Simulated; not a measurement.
Relaxations of different proposals for one formula. C2H12Si3, drawn as C[Si@@H]([SiH3])C[SiH3]. Multiplicity 1 throughout.

Start A:

```xyz
17

C     -1.6893     0.5575     1.6200
Si    -0.6767     0.3832     0.0624
Si     1.0442     1.8060     0.1583
C     -0.0609    -1.3768    -0.0726
Si     0.9705    -1.5841    -1.6165
H     -2.0658     1.5979     1.7012
H     -2.5471    -0.1449     1.5833
H     -1.0561     0.3231     2.5001
H     -1.5207     0.7039    -1.0981
H      0.5304     3.1788     0.2711
H      1.8776     1.4928     1.3281
H      1.8481     1.6790    -1.0661
H     -0.9306    -2.0632    -0.1247
H      0.5499    -1.6253     0.8194
H      0.1720    -1.2147    -2.7947
H      2.1614    -0.7257    -1.5384
H      1.3930    -2.9874    -1.7326
```
Charge 0, spin multiplicity 1.

Calculation: PBE0/def2-TZVP, restricted as run.

```tsv
	start	first stationary point	final structure	point group; torsions Si3-Si2-C4-Si5, H6-C1-Si2-Si3, C1-Si2-Si3-H10 (°)	ΔE (kcal/mol)
A	torsions set: Si3-Si2-C4-Si5 = -60 deg, H6-C1-Si2-Si3 = 60 deg, C1-Si2-Si3-H10 = -60 deg	minimum	same bonds	C1; -60, 59, -49	0.2
B	torsions set: Si3-Si2-C4-Si5 = 60 deg, H6-C1-Si2-Si3 = 0 deg, C1-Si2-Si3-H10 = 60 deg	minimum	same bonds	C1; 58, -61, 53	0.3
C	torsions set: Si3-Si2-C4-Si5 = -60 deg, H6-C1-Si2-Si3 = 120 deg, C1-Si2-Si3-H10 = -120 deg	minimum	same bonds	C1; -61, 178, -170	0.2
D	torsions set: Si3-Si2-C4-Si5 = -120 deg, H6-C1-Si2-Si3 = 120 deg, C1-Si2-Si3-H10 = 180 deg	minimum	same bonds	C1; -173, 58, -179	0.0
E	force-field geometry of the drawing	minimum	same bonds	C1; -59, -62, 70	0.2
F	torsions set: Si3-Si2-C4-Si5 = 60 deg, H6-C1-Si2-Si3 = 60 deg, C1-Si2-Si3-H10 = -60 deg	minimum	same bonds	C1; 58, 59, -66	0.3
G	flat 2D drawing with 0.05 A of noise	minimum	same bonds, stereoisomer C[Si@H]([SiH3])C[SiH3]	C1; -58, 61, -174	0.3
```

ΔE is the electronic energy of the final structure above the lowest one found. Bonds are judged by distance (1.2 times the sum of covalent radii, 1.32 for bridging hydrogen, 1.5 where pieces are held stiffly; atoms across a flat four-ring of two O, N, S or halogen bridges, and doubly bridged s-block atoms, are not joined). An optimiser finds the nearest stationary point, so a lower structure may exist.
